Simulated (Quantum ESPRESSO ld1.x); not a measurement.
All-electron atom: Ce5+ in [Kr] 4d10 5s2 5p5. Method: non-relativistic Kohn-Sham, LDA (Slater exchange, VWN5 correlation), spin-polarised, spherical densities, point nucleus; open shells are filled with parallel spins first; relativity is left out, which matters for an element this heavy; computed with ld1.x of Quantum ESPRESSO 7.5.

X-ray form factor f0, the Fourier transform of the density (f0(0) = 53):

| sin(theta)/lambda (1/angstrom) | f0 (electrons) |
|---|---|
| 0.05 | 52.426 |
| 0.1 | 50.805 |
| 0.15 | 48.406 |
| 0.2 | 45.571 |
| 0.25 | 42.621 |
| 0.3 | 39.785 |
| 0.4 | 34.849 |
| 0.5 | 30.862 |
| 0.6 | 27.521 |
| 0.8 | 22.222 |
| 1 | 18.615 |
| 1.25 | 15.711 |
| 1.5 | 13.472 |
| 2 | 9.538 |

Run time: the calculation behind this took 1.4 s of wall time on one thread (processor not recorded).
